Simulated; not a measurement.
The input:
Input:
```yaml
crystal:
  periodic: [false, false, false]
  atoms:
    - {symbol: N, position_ang: [0.85986699, -0.69343707, -0.05411226]}
    - {symbol: C, position_ang: [-0.35523167, -0.27922787, 0.06401295]}
    - {symbol: O, position_ang: [-0.54050716, 0.94259611, -0.00329871]}
    - {symbol: H, position_ang: [1.58424477, 0.00217596, -0.19394028]}
    - {symbol: H, position_ang: [-1.14786635, -1.01351809, 0.21503810]}
basis:
  gaussian:
    orbitals: 6-31G*
hamiltonian:
  xc: b3lyp
magnetization: {spin_polarized: true, initial_magnetization: 3}
```

Q: What number of basis functions does the program with B3LYP/6-31G* give?

A: 49

Q: Estimate the total energy that B3LYP/6-31G* returns for this input.

A: -169.012115 Ha

Q: Give the <S^2> at the level B3LYP/6-31G*.

A: 3.760
